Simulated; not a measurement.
Charge is removed step by step from the 7s down level of Np, starting from [Rn] 5f4 6d1 7s(up 1, down 1). All-electron calculation, scalar-relativistic Kohn-Sham, PBEsol, spin-polarised, spherical densities, point nucleus; open shells are filled with parallel spins first (spin-orbit coupling, left out, can overturn this in heavy ions). Program: a radial shooting solver on a logarithmic mesh with Libxc functionals.

removed (e)  E - E(0) (eV)  eigenvalue (eV)  E minus straight line (eV)
0                    0.000           -3.898                       0.000
0.25                 1.110           -4.990                      -0.416
0.5                  2.495           -6.094                      -0.556
0.75                 4.158           -7.217                      -0.420
1                    6.103           -8.245                       0.000

Removing the whole electron costs 6.103 eV by Delta-SCF, against 3.898 eV from minus the eigenvalue at the starting occupation. Slater's transition state (half an electron removed) gives 6.094 eV. Integrating minus the eigenvalue over the occupation (Janak's theorem) gives 6.097 eV. In this scalar-relativistic scheme the density is built from large components alone, so the theorem holds only approximately. The mean slope of the eigenvalue, de/dn, is 4.35 eV per electron. Ionisation energy of Np in the NIST Atomic Spectra Database: 6.266 eV (measured).

Cost: 5 timed runs behind this took 0.42 to 0.45 s of wall time each (median 0.43 s), on one thread (processor not recorded).
